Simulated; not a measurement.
`[SiH3][SiH]1[CH2][AlH]1` + `CC(=O)O[SiH2]F` → `O=C([SiH3])O[SiH2]F` + `C[SiH]1[CH2][AlH]1`  (redistribution)

Program: an electronic-structure code. Geometries: PBE0-D4/def2-TZVP. ΔE: electronic, gas phase. CBS: MP2 limit from def2 TZ/QZ plus the TZ coupled-cluster correction, frozen cores. Functionals use def2-TZVPP. Each species was taken in one conformer, which may not be the lowest.

`[SiH3][SiH]1[CH2][AlH]1`:

Cartesian coordinates in Å:
```
Si 1.010 -1.043 -1.376
Si -0.821 -0.403 -0.096
C -0.609 1.393 0.592
Al -0.337 0.192 2.101
H 1.067 -2.521 -1.544
H 1.033 -0.415 -2.728
H 2.242 -0.611 -0.655
H -2.129 -0.736 -0.727
H -1.571 1.912 0.679
H 0.110 2.057 0.112
H 0.004 0.175 3.643
```

`CC(=O)O[SiH2]F`:

Z-matrix (Å, degrees):
```
C
C 1 1.490
H 1 1.092 2 109.5
H 1 1.092 2 109.5 3 -117.2
H 1 1.087 2 110.0 3 121.4
O 2 1.208 1 125.8 3 -121.0
O 2 1.338 1 114.0 3 58.9
Si 7 1.688 2 112.2 1 -180.0
F 8 1.592 7 102.3 2 -180.0
H 8 1.472 7 111.2 2 65.3
H 8 1.472 7 111.2 2 -65.3
```

`O=C([SiH3])O[SiH2]F`:

```xyz
11

O     1.443    0.595    0.205
C     0.279    0.483   -0.095
Si   -0.798    1.850   -0.910
O    -0.379   -0.665    0.131
Si    0.544   -1.883    0.848
F    -0.498   -3.077    0.978
H    -1.303    1.326   -2.202
H     0.055    3.042   -1.107
H    -1.932    2.141    0.000
H     0.964   -1.494    2.204
H     1.627   -2.318   -0.051
```

`C[SiH]1[CH2][AlH]1`:

Z-matrix (Å, degrees):
```
C
Si 1 1.875
H 1 1.094 2 110.3
H 1 1.092 2 110.9 3 -120.2
H 1 1.092 2 110.6 3 119.8
C 2 1.911 1 119.9 3 71.0
Al 2 2.329 1 135.3 3 138.3
H 2 1.493 1 110.3 3 -58.0
H 6 1.102 2 109.9 1 26.9
H 6 1.089 2 121.9 1 -102.2
H 7 1.584 2 167.9 1 86.5
```

CCSD(T)/CBS gives +23.5 kJ/mol.

**Question.** Another level gave +29.6 kJ/mol. Which?
A. r2SCAN-D4/def2-TZVPP
B. CCSD/def2-TZVPP
C. ωB97M-V/def2-TZVPP
D. PBE0/def2-TZVPP

**Answer.** A. r2SCAN-D4 29.6, ωB97M-V 20.2, PBE0 34.5, CCSD/def2-TZVPP 24.8 kJ/mol.

Largest T1 diagnostic among the species: 0.015.

From PBE to PBE0 (25 % exact exchange), in def2-TZVPP and without D4, ΔE moves by +3.6 kJ/mol.

CCSD(T)/CBS has its own doubt, a few kJ/mol and more with outer-core shells, so smaller differences from it don't rank the levels.

Wall-clock times of runs on species here (11 atoms): PBE0-D4/def2-TZVPP single point (4 runs), 3.1 to 5.5 s each; r2SCAN-D4/def2-TZVPP single point (4 runs), 4.5 to 9 s each; B97M-V/def2-TZVPP single point (3 runs), 9 to 17 s each; PBE0-D4/def2-TZVP relaxation (4 runs), 36 to 55 s each; PBE0-D4/def2-TZVP vibrational analysis (3 runs), 2.3 to 4.9 min each; CCSD(T)/def2-TZVPP single point (4 runs), 3.6 to 7.8 min each. They ran on 2 to 4 threads of various AMD EPYC and Arm Neoverse processors. The hosts were shared, so the times are rough. The program was a development build.
